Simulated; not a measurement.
A short molecular-dynamics run on C$_{3}$H$_{10}$BrGaO$_{2}$Si (`CC(C)[O][Ga]([Br])[O][SiH3]`).

```yaml
crystal:
  periodic: [false, false, false]
  atoms:
    - {symbol: C, position_ang: [1.884001, -0.509580, -2.154953]}
    - {symbol: C, position_ang: [1.216109, 0.337897, -1.093611]}
    - {symbol: C, position_ang: [0.650206, 1.625958, -1.656327]}
    - {symbol: O, position_ang: [0.172016, -0.445966, -0.523590]}
    - {symbol: Ga, position_ang: [-0.452053, -0.170124, 1.096888]}
    - {symbol: Br, position_ang: [0.501369, 1.331596, 2.514665]}
    - {symbol: O, position_ang: [-1.830710, -1.125742, 1.623001]}
    - {symbol: Si, position_ang: [-2.728173, -1.286451, 2.983940]}
    - {symbol: H, position_ang: [1.162697, -0.775124, -2.931593]}
    - {symbol: H, position_ang: [2.710818, 0.033634, -2.618374]}
    - {symbol: H, position_ang: [2.274161, -1.431260, -1.720192]}
    - {symbol: H, position_ang: [1.957990, 0.588012, -0.321993]}
    - {symbol: H, position_ang: [1.434457, 2.222867, -2.127934]}
    - {symbol: H, position_ang: [-0.115781, 1.404578, -2.403612]}
    - {symbol: H, position_ang: [0.199408, 2.232997, -0.866122]}
    - {symbol: H, position_ang: [-3.673246, -2.412331, 2.778850]}
    - {symbol: H, position_ang: [-1.865246, -1.577563, 4.160947]}
    - {symbol: H, position_ang: [-3.498044, -0.043418, 3.260000]}
basis:
  gaussian: {orbitals: "6-31G*"}
hamiltonian: {xc: {name: PBE}, dispersion: d3bjatm}
md: {timestep: 0.5 fs, n_steps: 20, ensemble: nve, temperature: 500, initial_velocities: maxwell_boltzmann, seed: 216}
```

```sh
$ dft run in.yaml --threads 4 --pin off --events-out ev --progress --plain --max-ram 66560MiB --backend cpu
```

```json
{"step": "0", "time (fs)": "0.0", "potential energy (eV)": "-137626.7606", "kinetic (eV)": "1.0341", "T (K)": "500", "conserved (eV)": "-137625.7265"}
{"step": "1", "time (fs)": "0.5", "potential energy (eV)": "-137626.7544", "kinetic (eV)": "1.0281", "T (K)": "497", "conserved (eV)": "-137625.7263"}
{"step": "2", "time (fs)": "1.0", "potential energy (eV)": "-137626.7065", "kinetic (eV)": "0.9809", "T (K)": "474", "conserved (eV)": "-137625.7256"}
{"step": "3", "time (fs)": "1.5", "potential energy (eV)": "-137626.6271", "kinetic (eV)": "0.9024", "T (K)": "436", "conserved (eV)": "-137625.7247"}
{"step": "4", "time (fs)": "2.0", "potential energy (eV)": "-137626.5299", "kinetic (eV)": "0.8061", "T (K)": "390", "conserved (eV)": "-137625.7238"}
{"step": "5", "time (fs)": "2.5", "potential energy (eV)": "-137626.4288", "kinetic (eV)": "0.7057", "T (K)": "341", "conserved (eV)": "-137625.7231"}
{"step": "6", "time (fs)": "3.0", "potential energy (eV)": "-137626.3350", "kinetic (eV)": "0.6123", "T (K)": "296", "conserved (eV)": "-137625.7227"}
{"step": "7", "time (fs)": "3.5", "potential energy (eV)": "-137626.2557", "kinetic (eV)": "0.5333", "T (K)": "258", "conserved (eV)": "-137625.7224"}
{"step": "8", "time (fs)": "4.0", "potential energy (eV)": "-137626.1952", "kinetic (eV)": "0.4729", "T (K)": "229", "conserved (eV)": "-137625.7223"}
{"step": "9", "time (fs)": "4.5", "potential energy (eV)": "-137626.1554", "kinetic (eV)": "0.4331", "T (K)": "209", "conserved (eV)": "-137625.7223"}
{"step": "10", "time (fs)": "5.0", "potential energy (eV)": "-137626.1368", "kinetic (eV)": "0.4145", "T (K)": "200", "conserved (eV)": "-137625.7223"}
{"step": "11", "time (fs)": "5.5", "potential energy (eV)": "-137626.1387", "kinetic (eV)": "0.4163", "T (K)": "201", "conserved (eV)": "-137625.7224"}
{"step": "12", "time (fs)": "6.0", "potential energy (eV)": "-137626.1589", "kinetic (eV)": "0.4363", "T (K)": "211", "conserved (eV)": "-137625.7226"}
{"step": "13", "time (fs)": "6.5", "potential energy (eV)": "-137626.1940", "kinetic (eV)": "0.4711", "T (K)": "228", "conserved (eV)": "-137625.7229"}
{"step": "14", "time (fs)": "7.0", "potential energy (eV)": "-137626.2397", "kinetic (eV)": "0.5165", "T (K)": "250", "conserved (eV)": "-137625.7232"}
{"step": "15", "time (fs)": "7.5", "potential energy (eV)": "-137626.2916", "kinetic (eV)": "0.5681", "T (K)": "275", "conserved (eV)": "-137625.7235"}
{"step": "16", "time (fs)": "8.0", "potential energy (eV)": "-137626.3452", "kinetic (eV)": "0.6214", "T (K)": "300", "conserved (eV)": "-137625.7238"}
{"step": "17", "time (fs)": "8.5", "potential energy (eV)": "-137626.3963", "kinetic (eV)": "0.6722", "T (K)": "325", "conserved (eV)": "-137625.7241"}
{"step": "18", "time (fs)": "9.0", "potential energy (eV)": "-137626.4402", "kinetic (eV)": "0.7158", "T (K)": "346", "conserved (eV)": "-137625.7245"}
{"step": "19", "time (fs)": "9.5", "potential energy (eV)": "-137626.4720", "kinetic (eV)": "0.7472", "T (K)": "361", "conserved (eV)": "-137625.7249"}
{"step": "20", "time (fs)": "10.0", "potential energy (eV)": "-137626.4867", "kinetic (eV)": "0.7616", "T (K)": "368", "conserved (eV)": "-137625.7251"}
```

Velocities are drawn at the set temperature; a run this short doesn't reach equilibrium.

Frames (Å, forces in eV/Å):

```xyz
18
time=0.0 fs
C     1.884   -0.510   -2.155    0.005   -0.069   -0.017
C     1.216    0.338   -1.094    0.263    0.272   -0.024
C     0.650    1.626   -1.656   -0.022    0.037    0.001
O     0.172   -0.446   -0.524   -0.300   -0.585   -0.416
Ga   -0.452   -0.170    1.097    0.069    0.213    0.233
Br    0.501    1.332    2.515    0.211    0.317    0.300
O    -1.831   -1.126    1.623    0.055   -0.359   -0.868
Si   -2.728   -1.286    2.984   -0.294    0.051    0.654
H     1.163   -0.775   -2.932   -0.229   -0.094   -0.269
H     2.711    0.034   -2.618    0.269    0.180   -0.150
H     2.274   -1.431   -1.720    0.134   -0.318    0.137
H     1.958    0.588   -0.322    0.243    0.079    0.259
H     1.434    2.223   -2.128    0.255    0.207   -0.169
H    -0.116    1.405   -2.404   -0.256   -0.062   -0.254
H     0.199    2.233   -0.866   -0.158    0.199    0.266
H    -3.673   -2.412    2.779   -0.173   -0.196   -0.025
H    -1.865   -1.578    4.161    0.106   -0.069    0.250
H    -3.498   -0.043    3.260   -0.177    0.197    0.091
18
time=1.0 fs
C     1.884   -0.512   -2.159   -0.352    0.560   -0.639
C     1.221    0.339   -1.095    0.193    0.120    0.043
C     0.655    1.623   -1.657   -0.196    0.105   -0.485
O     0.165   -0.445   -0.521   -0.031   -0.451   -0.658
Ga   -0.452   -0.168    1.097    0.047    0.241    0.346
Br    0.501    1.332    2.515    0.208    0.315    0.299
O    -1.830   -1.125    1.627    0.079   -0.354   -0.959
Si   -2.728   -1.291    2.980   -0.272    0.431    1.588
H     1.133   -0.765   -2.945    0.476    0.147    0.136
H     2.768    0.014   -2.573   -0.294   -0.032   -0.174
H     2.237   -1.420   -1.718    0.337   -1.074    0.415
H     1.969    0.580   -0.320    0.117    0.078    0.171
H     1.428    2.222   -2.167    0.061    0.101    0.161
H    -0.127    1.412   -2.404   -0.029   -0.161   -0.056
H     0.183    2.206   -0.867   -0.048    0.431    0.338
H    -3.679   -2.420    2.784   -0.091   -0.137   -0.024
H    -1.826   -1.582    4.199   -0.423    0.086   -0.442
H    -3.527   -0.017    3.275    0.218   -0.407   -0.061
18
time=2.0 fs
C     1.884   -0.513   -2.163   -0.377    0.900   -0.939
C     1.227    0.341   -1.097    0.160   -0.018    0.143
C     0.661    1.620   -1.658   -0.427    0.280   -0.843
O     0.159   -0.444   -0.518    0.228   -0.323   -0.886
Ga   -0.452   -0.166    1.096    0.029    0.268    0.450
Br    0.501    1.332    2.516    0.206    0.313    0.298
O    -1.829   -1.124    1.630    0.090   -0.351   -1.026
Si   -2.727   -1.296    2.977   -0.311    0.687    2.259
H     1.107   -0.753   -2.958    1.020    0.300    0.412
H     2.821   -0.006   -2.529   -0.864   -0.235   -0.210
H     2.203   -1.418   -1.711    0.381   -1.452    0.519
H     1.981    0.572   -0.317   -0.046    0.065    0.040
H     1.422    2.221   -2.204   -0.134   -0.020    0.494
H    -0.139    1.419   -2.405    0.203   -0.249    0.137
H     0.165    2.182   -0.864    0.119    0.556    0.279
H    -3.685   -2.428    2.790    0.006   -0.057   -0.021
H    -1.791   -1.585    4.233   -0.798    0.183   -0.924
H    -3.554    0.006    3.289    0.516   -0.846   -0.183
18
time=3.0 fs
C     1.883   -0.514   -2.168   -0.117    0.691   -0.727
C     1.233    0.342   -1.098    0.129   -0.146    0.245
C     0.665    1.618   -1.659   -0.710    0.493   -0.978
O     0.152   -0.444   -0.517    0.465   -0.204   -1.089
Ga   -0.453   -0.164    1.096    0.010    0.288    0.540
Br    0.501    1.332    2.516    0.205    0.313    0.299
O    -1.828   -1.123    1.632    0.090   -0.349   -1.070
Si   -2.727   -1.300    2.975   -0.378    0.822    2.684
H     1.091   -0.739   -2.967    1.330    0.358    0.502
H     2.867   -0.028   -2.487   -1.297   -0.361   -0.293
H     2.172   -1.430   -1.700    0.245   -1.249    0.342
H     1.993    0.565   -0.313   -0.204    0.053   -0.091
H     1.415    2.221   -2.237   -0.257   -0.101    0.761
H    -0.149    1.422   -2.405    0.377   -0.327    0.274
H     0.149    2.164   -0.859    0.329    0.580    0.107
H    -3.692   -2.437    2.795    0.103    0.027   -0.019
H    -1.764   -1.586    4.258   -1.030    0.232   -1.215
H    -3.576    0.021    3.302    0.711   -1.119   -0.271
18
time=4.0 fs
C     1.882   -0.515   -2.173    0.265    0.052   -0.076
C     1.238    0.343   -1.099    0.068   -0.265    0.315
C     0.669    1.615   -1.662   -1.000    0.664   -0.886
O     0.146   -0.443   -0.515    0.674   -0.096   -1.257
Ga   -0.453   -0.161    1.096   -0.010    0.298    0.609
Br    0.502    1.332    2.517    0.206    0.316    0.302
O    -1.827   -1.123    1.634    0.080   -0.347   -1.091
Si   -2.727   -1.304    2.973   -0.439    0.862    2.903
H     1.088   -0.722   -2.971    1.389    0.337    0.398
H     2.901   -0.053   -2.448   -1.517   -0.389   -0.419
H     2.144   -1.453   -1.685    0.028   -0.614   -0.043
H     2.003    0.558   -0.310   -0.320    0.049   -0.184
H     1.406    2.219   -2.262   -0.272   -0.113    0.916
H    -0.155    1.423   -2.403    0.454   -0.396    0.326
H     0.136    2.151   -0.852    0.541    0.545   -0.113
H    -3.697   -2.446    2.799    0.188    0.101   -0.020
H    -1.746   -1.586    4.271   -1.149    0.245   -1.356
H    -3.591    0.025    3.312    0.814   -1.247   -0.326
18
time=5.0 fs
C     1.882   -0.515   -2.178    0.610   -0.686    0.813
C     1.244    0.344   -1.100   -0.046   -0.374    0.328
C     0.673    1.614   -1.665   -1.236    0.730   -0.612
O     0.140   -0.443   -0.515    0.851    0.001   -1.383
Ga   -0.453   -0.159    1.096   -0.033    0.294    0.655
Br    0.502    1.332    2.518    0.209    0.322    0.308
O    -1.826   -1.122    1.635    0.060   -0.344   -1.088
Si   -2.727   -1.308    2.973   -0.475    0.830    2.948
H     1.098   -0.701   -2.971    1.202    0.253    0.106
H     2.920   -0.082   -2.413   -1.486   -0.321   -0.569
H     2.116   -1.483   -1.671   -0.153    0.110   -0.462
H     2.010    0.552   -0.308   -0.368    0.057   -0.213
H     1.394    2.217   -2.279   -0.172   -0.045    0.938
H    -0.157    1.420   -2.397    0.421   -0.452    0.286
H     0.128    2.144   -0.847    0.706    0.491   -0.308
H    -3.701   -2.454    2.804    0.251    0.152   -0.024
H    -1.739   -1.583    4.272   -1.176    0.232   -1.374
H    -3.599    0.017    3.318    0.835   -1.251   -0.349
18
time=6.0 fs
C     1.882   -0.516   -2.183    0.815   -1.291    1.762
C     1.250    0.345   -1.101   -0.223   -0.464    0.269
C     0.675    1.613   -1.668   -1.375    0.665   -0.221
O     0.135   -0.443   -0.515    0.993    0.085   -1.462
Ga   -0.453   -0.157    1.096   -0.059    0.274    0.673
Br    0.502    1.333    2.518    0.216    0.332    0.316
O    -1.826   -1.122    1.635    0.031   -0.339   -1.063
Si   -2.728   -1.312    2.973   -0.473    0.735    2.826
H     1.119   -0.677   -2.970    0.799    0.131   -0.349
H     2.925   -0.115   -2.384   -1.184   -0.164   -0.720
H     2.087   -1.511   -1.662   -0.246    0.674   -0.780
H     2.013    0.547   -0.309   -0.339    0.078   -0.168
H     1.380    2.214   -2.287    0.026    0.094    0.825
H    -0.155    1.413   -2.388    0.287   -0.491    0.165
H     0.127    2.141   -0.845    0.785    0.449   -0.425
H    -3.703   -2.460    2.809    0.285    0.173   -0.031
H    -1.744   -1.577    4.259   -1.114    0.194   -1.277
H    -3.599   -0.003    3.322    0.776   -1.136   -0.341
18
time=7.0 fs
C     1.883   -0.518   -2.187    0.786   -1.698    2.609
C     1.256    0.345   -1.101   -0.455   -0.527    0.140
C     0.676    1.612   -1.672   -1.390    0.480    0.204
O     0.130   -0.443   -0.517    1.101    0.156   -1.492
Ga   -0.454   -0.154    1.096   -0.087    0.240    0.664
Br    0.502    1.333    2.519    0.224    0.345    0.326
O    -1.825   -1.122    1.635   -0.007   -0.332   -1.018
Si   -2.728   -1.315    2.975   -0.439    0.572    2.515
H     1.148   -0.653   -2.973    0.282    0.012   -0.873
H     2.918   -0.148   -2.361   -0.613    0.064   -0.846
H     2.055   -1.533   -1.660   -0.255    0.983   -0.948
H     2.013    0.542   -0.311   -0.241    0.106   -0.058
H     1.367    2.212   -2.286    0.279    0.271    0.606
H    -0.150    1.401   -2.379    0.087   -0.507   -0.007
H     0.133    2.143   -0.846    0.761    0.432   -0.437
H    -3.701   -2.465    2.813    0.288    0.160   -0.043
H    -1.759   -1.570    4.235   -0.946    0.130   -1.044
H    -3.591   -0.033    3.322    0.625   -0.887   -0.297
18
time=8.0 fs
C     1.884   -0.521   -2.188    0.420   -1.906    3.121
C     1.261    0.345   -1.101   -0.713   -0.553   -0.032
C     0.677    1.612   -1.676   -1.273    0.224    0.555
O     0.126   -0.442   -0.519    1.177    0.213   -1.477
Ga   -0.454   -0.152    1.096   -0.114    0.194    0.626
Br    0.502    1.333    2.520    0.235    0.359    0.337
O    -1.824   -1.123    1.634   -0.050   -0.323   -0.955
Si   -2.729   -1.318    2.977   -0.389    0.325    1.973
H     1.180   -0.628   -2.984   -0.148   -0.057   -1.261
H     2.906   -0.181   -2.347    0.149    0.321   -0.923
H     2.021   -1.546   -1.666   -0.203    1.021   -0.962
H     2.011    0.538   -0.314   -0.100    0.134    0.090
H     1.356    2.213   -2.281    0.518    0.429    0.339
H    -0.145    1.384   -2.369   -0.122   -0.486   -0.184
H     0.147    2.149   -0.852    0.634    0.443   -0.339
H    -3.697   -2.468    2.816    0.258    0.113   -0.057
H    -1.783   -1.562    4.200   -0.643    0.033   -0.640
H    -3.577   -0.072    3.320    0.365   -0.487   -0.210
18
time=9.0 fs
C     1.886   -0.526   -2.187   -0.239   -1.856    3.029
C     1.265    0.345   -1.102   -0.952   -0.532   -0.194
C     0.676    1.612   -1.679   -1.032   -0.027    0.712
O     0.123   -0.442   -0.522    1.222    0.256   -1.421
Ga   -0.454   -0.149    1.096   -0.137    0.140    0.562
Br    0.502    1.334    2.521    0.246    0.374    0.348
O    -1.823   -1.123    1.633   -0.099   -0.313   -0.876
Si   -2.729   -1.321    2.980   -0.350   -0.009    1.170
H     1.210   -0.604   -3.007   -0.290   -0.055   -1.270
H     2.896   -0.211   -2.341    0.874    0.529   -0.920
H     1.985   -1.550   -1.682   -0.113    0.784   -0.827
H     2.008    0.536   -0.316    0.042    0.154    0.232
H     1.350    2.218   -2.272    0.660    0.492    0.104
H    -0.140    1.362   -2.360   -0.267   -0.411   -0.308
H     0.167    2.159   -0.861    0.421    0.470   -0.153
H    -3.690   -2.471    2.820    0.199    0.035   -0.075
H    -1.813   -1.553    4.160   -0.175   -0.103   -0.033
H    -3.560   -0.115    3.315   -0.011    0.071   -0.080
18
time=10.0 fs
C     1.887   -0.532   -2.183   -0.856   -1.420    2.225
C     1.269    0.344   -1.102   -1.117   -0.463   -0.285
C     0.674    1.612   -1.682   -0.700   -0.197    0.620
O     0.120   -0.441   -0.526    1.235    0.284   -1.326
Ga   -0.454   -0.147    1.096   -0.152    0.083    0.474
Br    0.503    1.334    2.522    0.257    0.389    0.357
O    -1.822   -1.124    1.631   -0.154   -0.304   -0.780
Si   -2.730   -1.324    2.984   -0.351   -0.399    0.135
H     1.238   -0.580   -3.042   -0.124   -0.017   -0.823
H     2.894   -0.236   -2.344    1.231    0.592   -0.804
H     1.948   -1.545   -1.706   -0.008    0.268   -0.554
H     2.006    0.535   -0.315    0.135    0.156    0.314
H     1.351    2.227   -2.261    0.641    0.401   -0.037
H    -0.138    1.337   -2.355   -0.294   -0.267   -0.333
H     0.190    2.173   -0.871    0.165    0.491    0.073
H    -3.682   -2.473    2.822    0.122   -0.061   -0.094
H    -1.845   -1.546    4.119    0.443   -0.271    0.756
H    -3.543   -0.158    3.310   -0.471    0.736    0.083
```

Hardware: 4 threads of a server CPU on a shared host. Wall time 120 s, peak host memory 1.1 GiB.
